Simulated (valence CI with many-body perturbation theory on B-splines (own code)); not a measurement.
Ladder of approximations for Cf56+

Calculated by relativistic CI+MBPT: six valence electrons over a frozen Dirac-Fock core [Kr], a basis of 7 s, 7 p, 8 d, 6 f, 4 g, 1 h functions for each j, with the one-electron correlation potential Σ1, the two-electron term Σ2, the three-electron term Σ3, Breit, model QED; selected CI, second order for the rest, scaled by the run's own slope (own B-spline code, finite nucleus).

The last digits are not significant, and no measured levels were compared; by estimate large intervals hold to a few tenths of a per cent, small ones and those within an open d or f shell to about a per cent. Among the levels kept, up to 680 cm⁻¹ of a level comes from second order outside the variational space, and about a tenth of that is noise between levels of different J, which matters for small intervals. The list stops below the first excitations out of the core. Only levels of the ground parity were solved; by the run's estimate the other parity begins above the list, which can be wrong where configurations are misplaced.

Each rung adds one term. CI alone is the Dirac-Coulomb CI over the frozen core; QED comes last and gives the full result, which names the levels. Energies are above (4d3/2^4 4d5/2^2) J=4 on the same rung, in eV.

Levels are named by their leading jj configuration (3d3/2^4 stands for four electrons in 3d with j = 3/2), which in mixed levels can hold well under half, so a name can repeat and another be missing. Letters in brackets count levels of one name in rising energy.

| Level | CI alone |
| --- | --- |
| (4d3/2^4 4d5/2^2) J=2 | 4.38 |
| (4d3/2^4 4d5/2^2) J=0 | 15.40 |
| (4d3/2^3 4d5/2^3) J=3 [a] | 74.40 |
| (4d3/2^3 4d5/2^3) J=4 [a] | 75.07 |
| (4d3/2^3 4d5/2^3) J=1 [a] | 77.05 |
| (4d3/2^3 4d5/2^3) J=5 | 80.60 |
| (4d3/2^3 4d5/2^3) J=6 | 81.33 |
| (4d3/2^3 4d5/2^3) J=2 [a] | 84.04 |
| (4d3/2^3 4d5/2^3) J=3 [b] | 85.19 |
| (4d3/2^3 4d5/2^3) J=0 | 89.56 |
| (4d3/2^3 4d5/2^3) J=1 [b] | 92.82 |
| (4d3/2^3 4d5/2^3) J=4 [b] | 93.73 |
| (4d3/2^3 4d5/2^3) J=2 [b] | 93.94 |
| (4d3/2^3 4d5/2^3) J=3 [c] | 94.17 |
| (4d3/2^2 4d5/2^4) J=2 [a] | 152.05 |
| (4d3/2^2 4d5/2^4) J=0 [a] | 153.24 |

**Question.** What do these energies become with core correlation, Breit and QED?

**Answer.** (4d3/2^4 4d5/2^2) J=2 4.43 (+0.057); (4d3/2^4 4d5/2^2) J=0 15.83 (+0.431); (4d3/2^3 4d5/2^3) J=3 [a] 74.19 (-0.210); (4d3/2^3 4d5/2^3) J=4 [a] 74.59 (-0.475); (4d3/2^3 4d5/2^3) J=1 [a] 77.02 (-0.024); (4d3/2^3 4d5/2^3) J=5 79.46 (-1.140); (4d3/2^3 4d5/2^3) J=6 79.84 (-1.484); (4d3/2^3 4d5/2^3) J=2 [a] 83.29 (-0.747); (4d3/2^3 4d5/2^3) J=3 [b] 84.33 (-0.858); (4d3/2^3 4d5/2^3) J=0 88.60 (-0.963); (4d3/2^3 4d5/2^3) J=1 [b] 92.12 (-0.695); (4d3/2^3 4d5/2^3) J=4 [b] 92.58 (-1.148); (4d3/2^3 4d5/2^3) J=2 [b] 93.11 (-0.837); (4d3/2^3 4d5/2^3) J=3 [c] 93.12 (-1.048); (4d3/2^2 4d5/2^4) J=2 [a] 151.55 (-0.503); (4d3/2^2 4d5/2^4) J=0 [a] 153.00 (-0.234).

**Question.** How does the ionisation energy move along the ladder, and which term matters most?

**Answer.** CI alone 3499.7, + Σ1 3502.5, + Σ2 3507.2, + Σ3 3507.1, + Breit 3505.1, + QED 3505.1 eV. The largest step is Σ2, 4.7 eV. NIST lists 3503 ± 5 eV (theoretical).

Run time: the run behind this took 22 min of wall time on one thread of Intel Xeon at 2.3 GHz. The host was shared with other jobs, which can slow a run.
